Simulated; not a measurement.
The gradient vanishes at this geometry of [SeF3]+.

```xyz
4

Se    -0.1495     0.1965     0.5657
F     -1.1298    -0.8751    -0.2192
F      0.0056     1.2820    -0.6683
F      1.2738    -0.6034     0.3218
```
Charge +1, spin multiplicity 1.

Q: Minimum or saddle, according to PBE0-D3(BJ)/def2-TZVP, restricted?

A: Minimum. Modes (cm⁻¹): 290, 290, 367, 820, 820, 837. The finite-difference Hessian keeps the D3 coordination weights fixed.
